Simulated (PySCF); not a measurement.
Compound: C4H3F3N2S.
Numbering: `[NH2:1][c:2]1[n:3][c:4]([C:5]([F:6])([F:7])[F:8])[cH:9][s:10]1` (hydrogens: H11, H12 on N1; H13 on C9)

The same species was optimised twice, with GFN2-xTB and with PBE0-D3(BJ)/def2-SVP (PySCF), and the same property calculations (PySCF, gas phase) were run on both structures.

```tsv
coordinate	GFN2-xTB	PBE0-D3(BJ)/def2-SVP	change
C2–S10 (Å)	1.771	1.757	-0.014
N1–C2 (Å)	1.345	1.358	+0.013
C2–N3 (Å)	1.288	1.299	+0.011
C5–F6 (Å)	1.340	1.333	-0.007
C5–F7 (Å)	1.342	1.334	-0.008
C5–F8 (Å)	1.344	1.337	-0.007
C4–C5 (Å)	1.494	1.500	+0.006
C4–C9 (Å)	1.358	1.362	+0.004
C9–S10 (Å)	1.724	1.729	+0.005
N3–C4 (Å)	1.360	1.363	+0.003
F6–C5–F8 (°)	106.5	107.8	+1.3
F7–C5–F8 (°)	106.4	107.6	+1.2
C4–C5–F6 (°)	112.7	111.5	-1.2
C4–C5–F7 (°)	112.6	111.6	-1.0
C4–C5–F8 (°)	111.7	110.8	-0.9
C4–C9–S10 (°)	109.9	109.0	-0.9
C2–N3–C4 (°)	111.3	110.4	-0.9
C5–C4–C9 (°)	124.9	124.1	-0.8
N3–C4–C5–F6 (°)	60	59	-1
```

Rotational constants: A = 2384, B = 740.5, C = 626.6 MHz (GFN2-xTB) against A = 2379, B = 744.8, C = 629.3 MHz (PBE0-D3(BJ)/def2-SVP).

On the GFN2-xTB structure: HOMO (eV) -6.69 [PBE0/pcSseg-1]; LUMO (eV) -0.74 [PBE0/pcSseg-1]; dipole (D) 4.81 [PBE0/pcSseg-1]; GIAO shielding of N1 (ppm) 182.3 [PBE0/pcSseg-1]; GIAO shielding of C2 (ppm) 15.9 [PBE0/pcSseg-1]; GIAO shielding of N3 (ppm) -9.9 [PBE0/pcSseg-1]; GIAO shielding of C4 (ppm) 39.9 [PBE0/pcSseg-1]; GIAO shielding of C5 (ppm) 57.4 [PBE0/pcSseg-1]; GIAO shielding of F6/F7/F8 (mean) (ppm) 251.9 [PBE0/pcSseg-1]; GIAO shielding of C9 (ppm) 69.0 [PBE0/pcSseg-1]; GIAO shielding of S10 (ppm) 304.0 [PBE0/pcSseg-1].

What do these properties become on the PBE0-D3(BJ)/def2-SVP structure?

| property | level | on GFN2-xTB | on PBE0-D3(BJ)/def2-SVP | change |
| --- | --- | --- | --- | --- |
| HOMO (eV) | PBE0/pcSseg-1 | -6.69 | -6.69 | 0.00 |
| LUMO (eV) | PBE0/pcSseg-1 | -0.74 | -0.73 | +0.01 |
| dipole (D) | PBE0/pcSseg-1 | 4.81 | 4.50 | -0.31 |
| energy, GFN2-xTB geometry as zero (kcal/mol) | PBE0/pcSseg-1 | 0.0 | -0.6 | -0.6 |
| GIAO shielding of N1 (ppm) | PBE0/pcSseg-1 | 182.3 | 180.4 | -1.9 |
| GIAO shielding of C2 (ppm) | PBE0/pcSseg-1 | 15.9 | 13.2 | -2.7 |
| GIAO shielding of N3 (ppm) | PBE0/pcSseg-1 | -9.9 | -17.3 | -7.4 |
| GIAO shielding of C4 (ppm) | PBE0/pcSseg-1 | 39.9 | 36.7 | -3.2 |
| GIAO shielding of C5 (ppm) | PBE0/pcSseg-1 | 57.4 | 59.2 | +1.8 |
| GIAO shielding of F6/F7/F8 (mean) (ppm) | PBE0/pcSseg-1 | 251.9 | 257.4 | +5.5 |
| GIAO shielding of C9 (ppm) | PBE0/pcSseg-1 | 69.0 | 68.4 | -0.6 |
| GIAO shielding of S10 (ppm) | PBE0/pcSseg-1 | 304.0 | 304.1 | +0.1 |

The heavy atoms differ by 0.015 Å rms after alignment. Among bonds between heavy atoms N1–C2 and C2–S10 change most and about equally (-0.014 to +0.013 Å). Changes are differences of the printed values. Neither structure is proved a minimum here.

Shape of the structure used: `[NH2:1][c:2]1[n:3][c:4]([C:5]([F:6])([F:7])[F:8])[cH:9][s:10]1`: N3–C4–C5–F6 59°, H–N1–C2–N3 13°, H–N1–C2–N3 159°.

Wall time of the runs with 13 atoms in the input: PBE0/pcSseg-1 NMR shielding (2 runs), 36 to 43 s each; PBE0-D3(BJ)/def2-SVP geometry optimisation, 4.3 min. They ran on one thread (processor not recorded). Each time covers all that its run computed.
